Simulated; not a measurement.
Ligand exchange: C3H6F2 + Cd(CH3)(OH) → C3H7FO + Cd(CH3)F

Species: C3H6F2 `CC(F)CF`, singlet; Cd(CH3)(OH), singlet; C3H7FO `CC(O)CF`, singlet; Cd(CH3)F, singlet. The partners trade F for OH: C–F and Cd–OH bonds give way to C–OH and Cd–F.

Shapes, held fixed at every level: PBE0-D4/def2-TZVP. Flexible molecules stand in one conformer, not always the lowest. Programs: an electronic-structure code. Electronic energies: no zero-point or thermal term.

| level | kind | ΔE (kJ/mol) | less CCSD(T)/def2-TZVPP | core time (sum over the molecules) |
| --- | --- | --- | --- | --- |
| PBE-D4/def2-TZVPP | GGA | -39.0 | -1.6 | 24 s |
| r2SCAN-D4/def2-TZVPP | meta-GGA | -39.7 | -2.3 | 45 s |
| B3LYP-D4/def2-TZVPP | global hybrid | -39.9 | -2.5 | 36 s |
| wB97M-V/def2-TZVPP | range-separated hybrid | -40.7 | -3.3 | 99 s |
| wB97X-V/def2-TZVPP | range-separated hybrid | -41.8 | -4.4 | 71 s |
| B2PLYP/def2-TZVPP | double hybrid | -37.3 | +0.1 | 47 s |
| MP2/def2-TZVPP | perturbation theory | -35.8 | +1.6 | – |
| CCSD(T)/def2-TZVPP | coupled cluster or CI | -37.4 | 0.0 | 22 min |

The highest level, CCSD(T)/def2-TZVPP, gives ΔE = -37.4 kJ/mol; the levels span -41.8 to -35.8. The column of differences is taken from that level and isn't an error. No measured value is set beside it here. For atoms past krypton def2 sets carry core potentials with scalar relativity. Outer-core shells of Cd are correlated, in sets that cover them unevenly. Core time is wall time times threads, on shared x86 and Arm servers, and rough.

Run times: 30 timed runs behind this (inputs of 6 to 12 atoms) took 1.2 s to 2.7 min of wall time each (median 4 s), on 2 to 4 threads of Arm Neoverse V2 (where recorded). For example: PBE-D4/def2-TZVPP single point (4 runs), 1.2 to 2.4 s each; CCSD(T)/def2-TZVPP single point (4 runs), 56 s to 2.7 min each. The times give a sense of scale, and aren't a controlled comparison. Some hosts were shared, so the times are rough. The program was a development build.
